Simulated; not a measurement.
Question: All-electron atom: Po II in [Hg] 6p3 (the NIST ground configuration). All-electron calculation, scalar-relativistic Kohn-Sham, r2SCAN, spin-polarised, spherical densities, finite nucleus; open shells are filled with parallel spins first (spin-orbit coupling, left out, can overturn this in heavy ions); meta-GGA in the generalised Kohn-Sham scheme; Fermi nuclear charge, rms radius 5.5628 fm. Program: a radial shooting solver on a logarithmic mesh with Libxc functionals. Some entries of the table are withheld. Estimate them.

orbital,occ.,eigenvalue (eV),<r^2> (bohr^2),r(max) (bohr)
1s up,1,-93331.69,0.0003357,0.009479
1s down,1,-93331.60,0.0003357,0.009479
2s up,1,-16883.65,0.005074,0.05523
2s down,1,-16883.65,0.005074,0.05523
2p up,3,-14404.61,0.004360,0.04622
2p down,3,-14404.57,0.004360,0.04622
3s up,1,-4116.614,0.03253,0.1557
3s down,1,-4116.590,0.03253,0.1557
3p up,3,-3407.911,0.03392,0.1564
3p down,3,-3407.876,0.03392,0.1564
3d up,5,-2704.555,0.02816,0.1277
3d down,5,-2704.521,0.02816,0.1277
4s up,1,-971.3395,0.1544,0.3495
4s down,1,-971.2702,0.1544,0.3495
4p up,3,-738.2217,0.1772,0.3694
4p down,3,-738.1516,0.1772,0.3694
4d up,5,-473.5181,0.1977,0.3748
4d down,5,-473.4372,0.1977,0.3748
5s up,1,-183.5119,0.7375,0.7541
4f up,7,-183.4925,0.2192,0.3355
4f down,7,-183.3984,0.2191,0.3355
5s down,1,-183.2935,0.7386,0.7543
5p up,3,(1),0.9575,0.8393
5p down,3,(2),0.9571,0.8399
5d up,5,-42.6266,1.603,0.9961
5d down,5,-42.2930,1.560,0.9955
6s up,1,-26.4587,4.705,1.799
6s down,1,-23.7978,4.453,1.760
6p up,3,-14.2238,7.566,2.239
6p down,0,-10.8524,7.338,2.200

Answer: 
(1) 5p up eigenvalue (eV): -117.2161
(2) 5p down eigenvalue (eV): -117.0842

Run time: the calculation behind this took 0.25 s of wall time on one thread (processor not recorded).
